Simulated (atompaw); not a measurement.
## LDA (PW92) PAW (atompaw) dataset for Ge, scalar-relativistic all-electron reference.

atompaw 4.2.0.5 input, output lines left out:

```
Ge 32
LDA-PW scalarrelativistic loggrid 1500 logderivrange -3 5 201
4 4 3 0 0 0
4 1 2
0 0 0
c
c
c
v
c
c
v
c
1
2.25 2.20 2.00 1.70
y
1.2
n
y
0.25
n
custom polynom gramschmidtortho gaussian
2 -0.5 vpsmatchnc
1.70
1.70
2.25
2.25
```

Task: Does this generation succeed?

Result: No. atompaw 4.2.0.5 stopped with "atompaw: The overlap operator has at least one negative eigenvalue!": the overlap operator built from these waves and projectors is not positive definite.

The atompaw run behind this lasted 5.1 s of wall time on one thread (processor not recorded).
